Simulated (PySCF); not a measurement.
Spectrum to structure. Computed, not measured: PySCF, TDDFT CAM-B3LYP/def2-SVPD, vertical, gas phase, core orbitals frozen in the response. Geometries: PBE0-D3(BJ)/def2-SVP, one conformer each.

```
state  E (eV)       f
   S1    4.37   0.024
   S2    5.31  0.0008
   S3    6.05  0.0000
   S4    6.38   0.013
   S5    6.46  0.0010
   S6    6.62  0.0004
   S7    6.92  0.0011
   S8    7.01   0.615
   S9    7.26  0.0002
  S10    7.41  0.0033
```

Triplets computed (Tamm–Dancoff): 3.25, 4.54, 5.14, 5.91 eV.

Orbital energies (eV): HOMO-3 -10.97, HOMO-2 -10.97, HOMO-1 -10.08, HOMO -7.14, LUMO 0.45, LUMO+1 1.12, LUMO+2 1.60.

Question: Which candidate is it?
A. `CC(=S)CS`
B. `C/C=C1C=C\1Cl`
C. `BCC(C)C`

Answer: B. Its S1 lies at 4.37 eV; the nearest of the others has S1 at 5.73 eV. S1 is HOMO→LUMO (98%). Löwdin shares by element: HOMO carbon 80% or more (atoms not listed hold the other 20%); LUMO carbon 69% or more, chlorine 13%, hydrogen 9% or more. At the same level the other candidates give, for their lowest levels:
- `[H]B([H])CC(C)C`: 5.73 eV (f 0.000); 5.85 eV (f 0.001); 7.63 eV (f 0.001); 7.67 eV (f 0.029); 8.10 eV (f 0.000); T1 5.10 eV; HOMO -9.90, LUMO -0.12 eV
- `CC(=S)CS`: 2.50 eV (f 0.000); 4.43 eV (f 0.018); 5.58 eV (f 0.261); 5.77 eV (f 0.006); 6.12 eV (f 0.099); T1 2.05 eV; HOMO -7.91, LUMO -1.23 eV

Timing: 3 timed runs behind this (TDDFT CAM-B3LYP/def2-SVPD; inputs of 11 to 16 atoms) needed 28 s to 2.6 min of wall time each, on one thread of Arm Neoverse V1 (where recorded). Some hosts were shared, so the times are rough.
